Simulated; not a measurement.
Reactions of CH₇BO₂SiTe (`C[SiH2][Te]B(O)O`).

Isolated molecules relaxed with PBE0-D4/def2-TZVP; ΔE leaves out vibrations. CBS: MP2 limit from def2 TZ/QZ plus the TZ coupled-cluster correction, frozen cores. def2 core potentials past Kr. For Br, Ge, Te outer-core shells are correlated without core-valence functions, which leaves a few kJ/mol of doubt a bond. Scalar relativity is left out up to krypton. Each species was taken in one conformer, which may not be the lowest.

```tsv
reaction	MP2/CBS(def2) (kJ/mol)
`C[SiH2][Te]B(O)O` + HBr → `OB(O)Br` + `C[SiH2][TeH]`	-29
`C[SiH2][Te]B(O)O` + `[CH3][GeH2][SH]` → `C[S][GeH2][CH3]` + `OB(O)[Te][SiH3]`	62
`C[SiH2][Te]B(O)O` + `OC(F)F` → `C[SiH2]OC(F)F` + `OB(O)[TeH]`	-5
`C[SiH2][Te]B(O)O` + `C1=NC1` → `C[SiH2]C1C=N1` + `OB(O)[TeH]`	86
`C[SiH2][Te]B(O)O` + `CSS` → `CSSB(O)O` + `C[SiH2][TeH]`	-22
`C[SiH2][Te]B(O)O` + `S[SiH](Cl)Cl` → `C[SiH2]S[SiH](Cl)Cl` + `OB(O)[TeH]`	2
`C[SiH2][Te]B(O)O` + `OB(S)Cl` → `CSB(O)Cl` + `OB(O)[Te][SiH3]`	55
`C[SiH2][Te]B(O)O` + `BO[SiH3]` → `C[SiH2]BO[SiH3]` + `OB(O)[TeH]`	117
`C[SiH2][Te]B(O)O` + `CC[TeH]` → `CC[Te]B(O)O` + `C[SiH2][TeH]`	1
```

(1) Give the CCSD(T)/CBS values in the same order. (An estimate is asked.)

Largest T1 diagnostic: 0.013, for `BO[SiH3]`.

## Answers

(1) Computed: -33, 59, -13, 79, -26, 0, 53, 101, 0 kJ/mol.

Wall-clock times of runs on species here (2 to 14 atoms): PBE0-D4/def2-TZVP relaxation (22 runs), 2.5 to 55 s each on 2 to 4 threads, plus one NVIDIA H100 GPU for 3 of the runs; PBE0-D4/def2-TZVP vibrational analysis (16 runs), 3.5 s to 4 min each on 2 to 4 threads. They ran on various AMD EPYC and Arm Neoverse processors (where recorded). Some hosts and some GPUs were shared, and the program was a development build.
